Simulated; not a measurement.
Reactions of CH$_{5}$NSZn, SMILES `C[S][Zn][NH2]`.

Computed with an electronic-structure code on PBE0-D4/def2-TZVP structures; ΔE is electronic, products minus reactants. CBS: MP2 limit from def2 TZ/QZ plus the TZ coupled-cluster correction, frozen cores. This one scheme is used for every species. Functionals use def2-TZVPP. B3LYP here is the variant with VWN-RPA as its local correlation; programs differ in this. Elements past krypton have def2 core potentials. For Sn outer-core shells are correlated without core-valence functions, which leaves a few kJ/mol of doubt a bond. Scalar relativity is left out up to krypton. One conformer a species, not always the lowest.

```
                                                                         reaction  B3LYP-D4 (kcal/mol)  CCSD(T)/CBS(def2) (kcal/mol)
`C[S][Zn][NH2]` + `[SH][SnH]([Cl])[Cl]` → `C[S][SnH]([Cl])[Cl]` + `[NH2][Zn][SH]`                 -4.8                          -5.2
                                 `C[S][Zn][NH2]` + BH₃ → `[BH2][Zn][NH2]` + CH₃SH                 21.4                          22.9
        `C[S][Zn][NH2]` + `O[SiH2][AlH][Cl]` → `[NH2][Zn][AlH][Cl]` + `CS[SiH2]O`                 -8.5                          -7.6
                              `C[S][Zn][NH2]` + ethane → `[CH3][Zn][NH2]` + `CSC`                 22.8                          23.2
                             `C[S][Zn][NH2]` + `OBOCF` → `C[S][Zn][OH]` + `NBOCF`                 -1.9                          -1.7
            `C[S][Zn][NH2]` + `C[O][Sn][NH2]` → `C[O][Zn][NH2]` + `C[S][Sn][NH2]`                  5.6                           6.5
                                  `C[S][Zn][NH2]` + H₂O → `[NH2][Zn][OH]` + CH₃SH                 10.5                          11.4
                     `C[S][Zn][NH2]` + `C[SiH2]CF` → `C[S][ZnH]` + `C[SiH2]C(N)F`                  9.8                          12.8
                                `C[S][Zn][NH2]` + CH₃OH → `C[O][Zn][NH2]` + CH₃SH                 12.4                          13.2
```

Largest T1 diagnostic: 0.017, for `C[O][Sn][NH2]`.

Wall times of runs on species here (3 to 13 atoms): PBE0-D4/def2-TZVPP single point (25 runs), 0.2 to 12 s each on 2 to 4 threads; B3LYP-D4/def2-TZVPP single point (25 runs), 0.25 to 14 s each on 2 to 4 threads; CCSD(T)/def2-TZVPP single point (16 runs), 0.3 s to 8.8 min each on 2 to 4 threads, plus one NVIDIA H100 GPU for 2 of the runs; PBE0-D4/def2-TZVP vibrational analysis (21 runs), 0.8 s to 3.1 min each on 2 to 4 threads, plus one NVIDIA H100 GPU for one of the runs. They ran on various AMD EPYC, Arm Neoverse and Intel Xeon processors (where recorded). Some hosts and some GPUs were shared, so the times are rough. The program was a development build.
